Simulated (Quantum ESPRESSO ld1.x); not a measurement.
The numbers below are computed, except where a source is named.
All-electron atom: Bk IV in [Rn] 5f8 (the NIST ground configuration).

Code: ld1.x of Quantum ESPRESSO 7.5. Model: Dirac Kohn-Sham, PW91, spin-unpolarised, spherical densities, point nucleus; open shells fill j = l - 1/2 first.

Energy parts (Ry):
part                      energy
total                  -64460.36
kinetic                 81754.78
electron-nucleus      -168806.33
Hartree                 23652.95
exchange-correlation    -1061.75

Orbitals (lengths in bohr, moments of r in powers of bohr; <r^-3> diverges for s and p1/2):
orbital	occ.	eigenvalue (Ry)	<r^-3>	<r^4>	small-component weight
1s1/2	2	-9705.30	-	1.462e-07	1.45e-01
2s1/2	2	-1851.45	-	0.00001930	3.45e-02
2p1/2	2	-1787.54	-	0.00001088	3.46e-02
2p3/2	4	-1419.78	42910	0.00002260	2.86e-02
3s1/2	2	-476.663	-	0.0006859	1.19e-02
3p1/2	2	-447.765	-	0.0005768	1.19e-02
3p3/2	4	-361.838	10890	0.0009810	1.01e-02
3d3/2	4	-317.359	1950	0.0006120	9.99e-03
3d5/2	6	-300.502	1452	0.0007098	9.56e-03
4s1/2	2	-126.640	-	0.01355	4.42e-03
4p1/2	2	-113.448	-	0.01364	4.31e-03
4p3/2	4	-90.4487	2961	0.02191	3.62e-03
4d3/2	4	-69.8540	503.0	0.02227	3.41e-03
4d5/2	6	-65.7128	363.8	0.02529	3.25e-03
4f5/2	6	-38.5870	92.81	0.02461	2.91e-03
4f7/2	8	-37.4603	86.22	0.02615	2.84e-03
5s1/2	2	-30.3325	-	0.2285	1.50e-03
5p1/2	2	-25.0164	-	0.2681	1.39e-03
5p3/2	4	-19.2266	741.5	0.4357	1.14e-03
5d3/2	4	-11.5083	106.8	0.6923	9.34e-04
5d5/2	6	-10.6463	75.92	0.7988	8.79e-04
6s1/2	2	-6.01934	-	5.346	3.69e-04
6p1/2	2	-4.43585	-	8.370	2.98e-04
6p3/2	4	-3.48112	116.2	15.25	2.20e-04
5f5/2	6	-2.36642	10.00	5.186	4.55e-04
5f7/2	2	-2.25122	9.023	5.889	4.34e-04
6d3/2	0	-1.75446	9.433	60.49	1.10e-04
7s1/2	0	-1.74352	-	147.6	7.26e-05
6d5/2	0	-1.67984	6.547	70.27	1.01e-04
7p1/2	0	-1.37118	-	248.8	5.75e-05
7p3/2	0	-1.20385	22.38	373.7	5.01e-05
6f5/2	0	-0.66730	0.4607	971.5	3.08e-05
6f7/2	0	-0.66186	0.4522	1012	3.13e-05

The highest occupied level is 5f7/2 at -30.629 eV. The density falls to 0.001 e/bohr^3 at r = 3.43 bohr. Summed over all electrons, <r^2> = 49.72 bohr^2, which gives a Langevin (diamagnetic) susceptibility term of -39.4 x 10^-6 cm^3/mol.

Run time: the run behind this took 1.9 s of wall time on one thread (processor not recorded).
